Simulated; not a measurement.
The numbers below are computed, except where a source is named.
All-electron atom: Bk62+ in [Ar] 3d10 4s2 4p4 5s1 (not the ground configuration). Level of theory: scalar-relativistic Kohn-Sham, PBE, spin-polarised, spherical densities, finite nucleus; open shells are filled with parallel spins first (spin-orbit coupling, left out, can overturn this in heavy ions); Fermi nuclear charge, rms radius 5.82 fm (estimated from 0.836 A^(1/3) + 0.57 fm) (a radial shooting solver on a logarithmic mesh with Libxc functionals).

Normalised radial functions P(r) = r R(r), r in bohr:

r,4s down,4p up,5s down
0.0008561,0.3567,0.0125,0.2384
0.0009653,0.3833,0.0151,0.2561
0.001097,0.4128,0.0185,0.2759
0.001247,0.4436,0.0226,0.2964
0.001406,0.4732,0.0273,0.3161
0.001598,0.5053,0.0334,0.3376
0.001816,0.5376,0.0408,0.3591
0.002048,0.5674,0.0492,0.3789
0.002327,0.5981,0.0600,0.3993
0.002624,0.6249,0.0722,0.4172
0.002982,0.6505,0.0879,0.4341
0.003389,0.6715,0.1068,0.4480
0.003821,0.6856,0.1279,0.4572
0.004343,0.6929,0.1548,0.4618
0.004936,0.6901,0.1867,0.4597
0.005566,0.6762,0.2220,0.4500
0.006326,0.6469,0.2659,0.4300
0.00719,0.6001,0.3170,0.3983
0.008106,0.5381,0.3719,0.3563
0.009213,0.4505,0.4381,0.2971
0.01047,0.3391,0.5121,0.2221
0.01181,0.2128,0.5878,0.1370
0.01342,0.0554,0.6737,0.0312
0.01525,-0.1221,0.7621,-0.0878
0.0172,-0.3016,0.8433,-0.2079
0.01954,-0.4983,0.9224,-0.3389
0.02221,-0.6877,0.9857,-0.4643
0.02504,-0.8439,1.0217,-0.5664
0.02846,-0.9684,1.0239,-0.6458
0.03209,-1.0267,0.9809,-0.6794
0.03648,-1.0059,0.8751,-0.6578
0.04146,-0.8819,0.6978,-0.5652
0.04674,-0.6635,0.4626,-0.4089
0.05312,-0.3257,0.1426,-0.1726
0.06038,0.0979,-0.2325,0.1178
0.06808,0.5331,-0.6057,0.4087
0.07737,0.9756,-0.9817,0.6915
0.08794,1.3161,-1.2759,0.8871
0.09915,1.4679,-1.4187,0.9372
0.1127,1.3864,-1.3736,0.8060
0.1281,1.0234,-1.0904,0.4742
0.1444,0.4487,-0.6124,0.0165
0.1641,-0.3315,0.0724,-0.5351
0.1865,-1.1469,0.8349,-1.0101
0.2103,-1.7979,1.4983,-1.2439
0.239,-2.2367,2.0195,-1.1516
0.2717,-2.3369,2.2503,-0.6769
0.3063,-2.1360,2.1781,0.0319
0.3482,-1.7019,1.8472,0.8723
0.3925,-1.2154,1.4032,1.5194
0.4461,-0.7391,0.9158,1.8716
0.5071,-0.3852,0.5154,1.8152
0.5717,-0.1792,0.2596,1.4752
0.6498,-0.0660,0.1051,0.9871
0.7385,-0.0197,0.0348,0.5465
0.8327,-0.0051,0.0101,0.2617
0.9464,-0.0009,0.0021,0.0966
1.076,-0.0001,0.0003,0.0281
1.213,0.0000,0.0000,0.0069
1.378,0.0000,0.0000,0.0012

4s down: eigenvalue -4852.2 eV, 3 radial nodes at r = 0.0140, 0.0587, 0.156 bohr, <r> = 0.267 bohr, 90 % of the charge inside 0.378 bohr. 4p up: eigenvalue -4385.5 eV, 2 radial nodes at r = 0.0559, 0.162 bohr, <r> = 0.281 bohr, 90 % of the charge inside 0.401 bohr. 5s down (empty): eigenvalue -2840.6 eV, 4 radial nodes at r = 0.0139, 0.0574, 0.145, 0.305 bohr, <r> = 0.450 bohr, 90 % of the charge inside 0.624 bohr.

Timing: the calculation behind this took 0.23 s on one thread (processor not recorded).
